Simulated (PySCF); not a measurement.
Ligands exchanged one at a time, C SiH3-C2H5. Gas-phase values, no solvent. One relaxed conformer stands for each flexible species; it need not be the lowest. Strings in code marks are SMILES.

Level of theory: PBE-D3(BJ)/def2-TZVP // PBE0-D3(BJ)/def2-SVP (PySCF). Excitations are Tamm–Dancoff values on a coarser integration grid. The basis has no diffuse functions, so Rydberg states are missing or too high.

```json
[
 {"species": "0 of 4 SiH3 replaced by C2H5 (`[SiH3]C([SiH3])([SiH3])[SiH3]`)", "T1 excitation (TDA) (eV)": "–", "S1–T1 gap (TDA) (eV)": "–", "S1 oscillator strength": "0.019"},
 {"species": "2 of 4 SiH3 replaced by C2H5 (`[SiH3]C([SiH3])(CC)CC` (C–C–C–Si torsion 56°, Si–C–C–C torsion 58°))", "T1 excitation (TDA) (eV)": "6.08", "S1–T1 gap (TDA) (eV)": "0.33", "S1 oscillator strength": "0.024"},
 {"species": "3 of 4 SiH3 replaced by C2H5 (`C(C(CC)([SiH3])CC)C`)", "T1 excitation (TDA) (eV)": "(withheld)", "S1–T1 gap (TDA) (eV)": "0.32", "S1 oscillator strength": "0.015"},
 {"species": "4 of 4 SiH3 replaced by C2H5 (`CCC(CC)(CC)CC`)", "T1 excitation (TDA) (eV)": "7.01", "S1–T1 gap (TDA) (eV)": "0.09", "S1 oscillator strength": "(withheld)"}
]
```

Task: Fill in the missing entries.

Result: 
- 3 of 4 SiH3 replaced by C2H5 (`C(C(CC)([SiH3])CC)C`), T1 excitation (TDA) (eV): 6.56
- 4 of 4 SiH3 replaced by C2H5 (`CCC(CC)(CC)CC`), S1 oscillator strength: 0.002
